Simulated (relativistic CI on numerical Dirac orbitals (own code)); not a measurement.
Rg XCIV: computed level list

Method of calculation: Dirac-Coulomb-Breit CI, KLI orbitals optimised for each configuration, a model potential for QED, unscaled Slater integrals (own radial code, finite nucleus).

Configurations in the expansion (outside the closed core [Ne]): 3s²3p⁶, 3s²3p⁵3d, 3s3p⁶3d, 3s²3p⁵4s, 3s²3p⁵4p, 3s²3p⁵4d, 3s²3p⁵4f, 3s3p⁶4s, 3s3p⁶4p, 3p⁶3d4p, 3s²3p⁵5s, 3s3p⁶4d, 3s3p⁶4f, 3s²3p⁵5p, 3s²3p⁵5d, 3s²3p⁵5f, 3s²3p⁵5g, 3s²3p⁵6s, 3s²3p⁵6p, 3s3p⁶5s, 3s²3p⁵6d, 3s3p⁶5p, 3p⁶3d², 3p⁵3d³, 3p⁵3d²4s, 3p⁵3d²4p, 3p⁵3d²4d, 3p⁵3d²4f, 3p⁶3d4s, 3p⁵3d4s², 3p⁵3d4s4p, 3p⁵3d4s4d, 3p⁵3d4s4f. Double excitations out of closed p, d and f shells are left out; levels of such configurations are missing from the list, as are those of other unlisted configurations, and high levels can miss mixing partners. These lack a partner that the ground configuration has and come out too high: 3s²3p⁵5s, 3s²3p⁵5p, 3s²3p⁵5d, 3s²3p⁵5f, 3s²3p⁵5g.

| No. | Configuration | Term | J | E (10³ cm⁻¹) | % | Next component (%) | Landé g | jj configuration (%) |
| --- | --- | --- | --- | --- | --- | --- | --- | --- |
| 1 | 3s²3p⁶ | ¹S | 0 | 0.0 | 100 |  |  | closed (100) |
| 2 | 3s²3p⁵3d | ³P° | 0 | 3290.6 | 100 |  |  | 3p3/2^3 3d3/2 (100) |
| 3 | 3s²3p⁵3d | ³P° | 1 | 3462.3 | 58 | 37 ³D° | 1.070 | 3p3/2^3 3d3/2 (100) |
| 4 | 3s²3p⁵3d | ³F° | 3 | 3468.0 | 54 | 39 ¹F° | 1.034 | 3p3/2^3 3d3/2 (100) |
| 5 | 3s²3p⁵3d | ³D° | 2 | 3538.9 | 53 | 19 ¹D° | 1.036 | 3p3/2^3 3d3/2 (100) |
| 6 | 3s²3p⁵3d | ³F° | 4 | 7462.4 | 100 |  | 1.219 | 3p3/2^3 3d5/2 (100) |
| 7 | 3s²3p⁵3d | ¹D° | 2 | 7549.9 | 47 | 42 ³P° | 1.180 | 3p3/2^3 3d5/2 (100) |
| 8 | 3s²3p⁵3d | ³D° | 3 | 7694.5 | 71 | 27 ¹F° | 1.207 | 3p3/2^3 3d5/2 (100) |
| 9 | 3s²3p⁵3d | ¹P° | 1 | 8091.1 | 60 | 26 ³P° | 1.033 | 3p3/2^3 3d5/2 (100) |
| 10 | 3s²3p⁵3d | ³F° | 2 | 25808.9 | 74 | 20 ¹D° | 0.729 | 3p1/2 3p3/2^4 3d3/2 (100) |
| 11 | 3s²3p⁵3d | ³D° | 1 | 26351.4 | 49 | 36 ¹P° | 0.805 | 3p1/2 3p3/2^4 3d3/2 (100) |
| 12 | 3s3p⁶3d | ³D | 1 | 29209.5 | 100 |  | 0.470 | 3s 3d3/2 (100) |
| 13 | 3s3p⁶3d | ³D | 2 | 29317.6 | 64 | 36 ¹D | 1.069 | 3s 3d3/2 (100) |
| 14 | 3s²3p⁵3d | ³P° | 2 | 29946.8 | 47 | 36 ³D° | 1.260 | 3p1/2 3p3/2^4 3d5/2 (100) |
| 15 | 3s²3p⁵3d | ³F° | 3 | 30009.3 | 44 | 34 ¹F° | 1.077 | 3p1/2 3p3/2^4 3d5/2 (100) |
| 16 | 3s3p⁶3d | ³D | 3 | 33297.5 | 100 |  | 1.300 | 3s 3d5/2 (100) |
| 17 | 3s3p⁶3d | ¹D | 2 | 33510.5 | 64 | 36 ³D | 1.033 | 3s 3d5/2 (100) |
| 18 | 3s²3p⁵4s | ³P° | 2 | 45411.1 | 100 |  | 1.469 | 3p3/2^3 4s (100) |
| 19 | 3s²3p⁵4s | ¹P° | 1 | 45471.6 | 67 | 33 ³P° | 1.131 | 3p3/2^3 4s (100) |
| 20 | 3s²3p⁵4p | ³P | 1 | 46708.3 | 50 | 30 ³S | 1.470 | 3p3/2^3 4p1/2 (100) |
| 21 | 3s²3p⁵4p | ³D | 2 | 46725.4 | 50 | 33 ¹D | 1.134 | 3p3/2^3 4p1/2 (100) |
| 22 | 3s²3p⁵4p | ³D | 3 | 55451.6 | 100 |  | 1.308 | 3p3/2^3 4p3/2 (100) |
| 23 | 3s²3p⁵4p | ¹P | 1 | 55452.4 | 56 | 37 ³S | 1.305 | 3p3/2^3 4p3/2 (100) |
| 24 | 3s²3p⁵4p | ³P | 2 | 55537.2 | 67 | 33 ¹D | 1.308 | 3p3/2^3 4p3/2 (100) |
| 25 | 3s²3p⁵4p | ¹S | 0 | 55835.1 | 65 | 35 ³P |  | 3p3/2^3 4p3/2 (100) |
| 26 | 3s²3p⁵4d | ³P° | 0 | 56974.2 | 100 |  |  | 3p3/2^3 4d3/2 (100) |
| 27 | 3s²3p⁵4d | ³P° | 1 | 57040.7 | 56 | 38 ³D° | 1.062 | 3p3/2^3 4d3/2 (100) |
| 28 | 3s²3p⁵4d | ³F° | 3 | 57042.6 | 53 | 40 ¹F° | 1.040 | 3p3/2^3 4d3/2 (100) |
| 29 | 3s²3p⁵4d | ³D° | 2 | 57099.9 | 54 | 19 ¹D° | 1.044 | 3p3/2^3 4d3/2 (100) |
| 30 | 3p⁶3d² | ³F | 2 | 58644.9 | 69 | 27 ¹D | 0.759 | 3d3/2^2 (100) |
| 31 | 3s²3p⁵4d | ³F° | 4 | 58682.1 | 100 |  | 1.227 | 3p3/2^3 4d5/2 (100) |
| 32 | 3s²3p⁵4d | ¹D° | 2 | 58721.2 | 47 | 42 ³P° | 1.191 | 3p3/2^3 4d5/2 (100) |
| 33 | 3s²3p⁵4d | ¹P° | 1 | 58722.6 | 61 | 27 ³P° | 1.077 | 3p3/2^3 4d5/2 (100) |
| 34 | 3s²3p⁵4d | ³D° | 3 | 58769.7 | 71 | 26 ¹F° | 1.218 | 3p3/2^3 4d5/2 (100) |
| 35 | 3p⁶3d² | ³P | 0 | 59009.0 | 63 | 37 ¹S |  | 3d3/2^2 (100) |
| 36 | 3s²3p⁵4f | ³D | 1 | 59846.7 | 100 |  | 0.496 | 3p3/2^3 4f5/2 (100) |
| 37 | 3s²3p⁵4f | ³G | 4 | 59926.6 | 54 | 42 ¹G | 1.014 | 3p3/2^3 4f5/2 (100) |
| 38 | 3s²3p⁵4f | ³D | 2 | 59960.2 | 51 | 45 ³F | 0.916 | 3p3/2^3 4f5/2 (98) |
| 39 | 3s²3p⁵4f | ³F | 3 | 60001.4 | 51 | 23 ³G | 0.978 | 3p3/2^3 4f5/2 (100) |
| 40 | 3s²3p⁵4f | ³G | 5 | 60544.1 | 100 |  | 1.179 | 3p3/2^3 4f7/2 (100) |
| 41 | 3s²3p⁵4f | ¹F | 3 | 60620.1 | 44 | 41 ³D | 1.125 | 3p3/2^3 4f7/2 (100) |
| 42 | 3s²3p⁵4f | ³F | 4 | 60683.7 | 71 | 24 ¹G | 1.161 | 3p3/2^3 4f7/2 (100) |
| 43 | 3s²3p⁵4f | ¹D | 2 | 60729.7 | 62 | 27 ³D | 1.005 | 3p3/2^3 4f7/2 (98) |
| 44 | 3p⁵3d³ | ³D° | 2 | 61986.4 | 28 | 16 ³F° | 1.044 | 3p3/2^3 3d3/2^3 (100) |
| 45 | 3p⁵3d³ | ³P° | 1 | 62097.3 | 25 | 23 ³D° | 1.023 | 3p3/2^3 3d3/2^3 (99) |

Energies count from the lowest computed level; ° marks odd parity. Filled j subshells are mostly left out of the jj labels.

The mean weight of the leading LS term, summed over parents, in these 45 levels is 67 %, and that of the leading jj configuration (from the same eigenvectors) 100 %, so jj coupling describes them better and the LS labels are nominal.

At this charge energies of transitions that change n are usually good to better than 1 %, and those within a shell (Δn = 0) to a few per cent.

LS names give the leading component of a level, which can be under half, so a name can repeat, a term be missing and a line seem to break the LS rules.

Time and hardware: the run behind this took 4.8 s of wall time on one thread of Intel Xeon Platinum 8375C (Ice Lake). The host was shared with other jobs.
